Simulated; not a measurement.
Valence configurations of Fm (all share [Rn]). All-electron calculation, Dirac Kohn-Sham, PBE, spin-unpolarised, spherical densities, finite nucleus; open shells fill j = l - 1/2 first; Fermi nuclear charge, rms radius 5.89 fm (estimated from 0.836 A^(1/3) + 0.57 fm). Program: a radial shooting solver on a logarithmic mesh with Libxc functionals. Energies are relative to 5f12 7s2; eigenvalues in eV.

[
 {"valence": "5f12 7s2", "E (eV)": "0.000", "e(5f5/2)": "-5.860", "e(5f7/2)": "-3.909", "e(6d3/2)": "-", "e(7p1/2)": "-", "e(7s1/2)": "-4.053"},
 {"valence": "5f11 7s2 7p1", "E (eV)": "5.338", "e(5f5/2)": "-12.601", "e(5f7/2)": "-10.539", "e(6d3/2)": "-", "e(7p1/2)": "-2.371", "e(7s1/2)": "-5.838"},
 {"valence": "5f11 6d1 7s2", "E (eV)": "4.756", "e(5f5/2)": "-10.275", "e(5f7/2)": "-8.220", "e(6d3/2)": "-1.860", "e(7p1/2)": "-", "e(7s1/2)": "-4.754"},
 {"valence": "5f12 6d0.5 7s1.5", "E (eV)": "1.643", "e(5f5/2)": "-5.726", "e(5f7/2)": "-3.776", "e(6d3/2)": "-0.764", "e(7p1/2)": "-", "e(7s1/2)": "-4.053"},
 {"valence": "5f11.5 6d0.5 7s2", "E (eV)": "1.976", "e(5f5/2)": "-8.114", "e(5f7/2)": "-6.111", "e(6d3/2)": "-1.352", "e(7p1/2)": "-", "e(7s1/2)": "-4.460"},
 {"valence": "5f12 6d1 7s1", "E (eV)": "3.288", "e(5f5/2)": "-5.657", "e(5f7/2)": "-3.708", "e(6d3/2)": "-0.794", "e(7p1/2)": "-", "e(7s1/2)": "-4.087"},
 {"valence": "5f10 6d2 7s2", "E (eV)": "12.730", "e(5f5/2)": "-14.549", "e(5f7/2)": "-12.392", "e(6d3/2)": "-2.791", "e(7p1/2)": "-", "e(7s1/2)": "-5.183"},
 {"valence": "5f12 7s1 7p1", "E (eV)": "2.843", "e(5f5/2)": "-7.199", "e(5f7/2)": "-5.245", "e(6d3/2)": "-", "e(7p1/2)": "-1.913", "e(7s1/2)": "-4.841"},
 {"valence": "5f13 6d0.5 7s0.5", "E (eV)": "3.508", "e(5f5/2)": "-2.255", "e(5f7/2)": "-0.411", "e(6d3/2)": "-0.342", "e(7p1/2)": "-", "e(7s1/2)": "-3.622"},
 {"valence": "5f12 7p2", "E (eV)": "5.846", "e(5f5/2)": "-8.402", "e(5f7/2)": "-6.445", "e(6d3/2)": "-", "e(7p1/2)": "-2.428", "e(7s1/2)": "-"}
]

NIST lists [Rn] 5f12 7s2 as the ground configuration; this level of theory agrees among the configurations tried. The energies are those of spherical spin-averaged densities, not of single terms.

Cost: 10 timed runs behind this needed 0.22 to 0.73 s of wall time each (median 0.24 s), on one thread (processor not recorded).
